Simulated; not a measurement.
Results of a calculation; reference values are marked as such.
Ionisation ladder of tellurium, from Te I to Te XIII. Each ion is in the ground configuration listed by NIST, and IE = E(next ion) - E(this ion). Code: a radial shooting solver on a logarithmic mesh with Libxc functionals. Model: Dirac Kohn-Sham, BLYP, spin-unpolarised, spherical densities, finite nucleus; open shells are shared between the two j in proportion to 2j + 1; Fermi nuclear charge, rms radius 4.7423 fm.

species,configuration,E (hartree),"IE, Delta-SCF (eV)",<r> HOMO (bohr),"IE, NIST (eV)",kind,error (eV)
Te I,[Kr] 4d10 5s2 5p4,-6797.25097,9.599,2.73,9.010,exp.,+0.589
Te II,[Kr] 4d10 5s2 5p3,-6796.89820,17.836,2.52,18.6,exp.,-0.764
Te III,[Kr] 4d10 5s2 5p2,-6796.24275,26.890,2.38,27.84,exp.,-0.950
Te IV,[Kr] 4d10 5s2 5p1,-6795.25457,36.600,2.26,37.416,exp.,-0.815
Te V,[Kr] 4d10 5s2,-6793.90955,59.259,1.87,59,exp.,-0.041
Te VI,[Kr] 4d10 5s1,-6791.73181,71.440,1.82,69,theory,+2.340
Te VII,[Kr] 4d10,-6789.10642,124.38,0.950,124.2,exp.,+0.2
Te VIII,[Kr] 4d9,-6784.53543,146.78,0.927,143,theory,+3.8
Te IX,[Kr] 4d8,-6779.14119,170.06,0.905,167,theory,+3.1
Te X,[Kr] 4d7,-6772.89146,194.17,0.886,191,theory,+3.1
Te XI,[Kr] 4d6,-6765.75579,219.07,0.867,215,theory,+4.1
Te XII,[Kr] 4d5,-6757.70511,244.73,0.850,245,theory,-0.3
Te XIII,[Kr] 4d4,-6748.71157,271.11,0.834,272,theory,-0.9

Reference values: NIST Atomic Spectra Database (exp. = measured, semi-emp. = semi-empirical, theory = theoretical value adopted there). Errors are taken from the NIST values before rounding. The ionisation energy per charge of the ion left behind rises most, in proportion, at Te VII ([Kr] 4d10), from 11.907 to 17.769 eV. Against the entries that are not theoretical the mean signed error is -0.5 % and the largest +6.5 %. Spin polarisation and multiplet splitting are left out, so open shells lie too high by an amount that depends on their filling. Sharing an open shell by 2j + 1 raises it above the true ground level by a part of the spin-orbit splitting, which enters the differences from NIST.

Beside tabulated values, note that spin-unpolarised runs miss the spin-polarisation part of the exchange energy of open shells.

Cost: 14 timed runs behind this took 0.09 to 2.6 s of wall time each (median 0.1 s), on one thread (processor not recorded).
